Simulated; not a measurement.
# Which method gave which barrier?

Saddle point of CH5ClMgO, closed shell (CH₃ClMgO ([CH3][O][Mg][Cl]) + H₂ → MgHCl ([MgH][Cl]) + CH₄O ([CH3][OH]) (still joined by a long Mg–O bond); bonds formed: Mg1–H6, O2–H5; bonds broken: H5–H6; bonds weakened to dative contacts: Mg1–O2), PBE0-D4/def2-TZVP structure:

```
9
angstrom
Mg -0.9724 0.1074 1.5148
O 0.0638 -0.0115 -0.0668
C 0.5112 0.0694 -1.3938
Cl -2.8494 0.7374 2.4454
H 0.6842 -0.4852 0.8697
H 0.6794 -0.7014 1.9009
H 0.6863 -0.9288 -1.8067
H 1.4400 0.6446 -1.4557
H -0.2431 0.5681 -2.0078
```

Computed with an electronic-structure code (basis: def2-TZVPP, with def2-QZVPP for the basis limit); correlated methods freeze the cores. The outer core shell of Li, Na, Mg and K is correlated. The def2 sets are not built for correlating such inner shells, so the correlated values are less sure here. Extrapolation: Hartree–Fock as exp(−7.88 √X), correlation as X^−2.97. Four methods, as single points on the PBE0-D4 structures, gave these electronic barriers from the start structure: 0.224, 0.542, 0.690, 0.982 eV.

The methods were, in alphabetical order, CCSD(T), HF, r2SCAN-D4, SPW92. Which gave which? (A judgement: the text doesn't fix the answer.)

By the calculation: SPW92 0.224; r2SCAN-D4 0.542; CCSD(T) 0.690; HF 0.982 eV. For comparison, CCSD(T) at an estimated basis limit (MP2 extrapolated from triple and quadruple zeta, plus CCSD(T) − MP2 in triple zeta) gives 0.722 eV.

No T1 diagnostic of these runs exceeds 0.011.

Labels in which every atom is bracketed show which atoms are joined, not bond orders.

For scale, one of the runs: CCSD(T)/def2-TZVPP, 206 basis functions, launched by `dft run in.yaml --threads 4 --pin off --events-out ev --progress --plain --max-ram 9574MiB`. Time: 50 s of wall clock on 4 CPU threads of an Intel Xeon Platinum 8259CL; the host was shared. Peak host memory: 3 GiB.
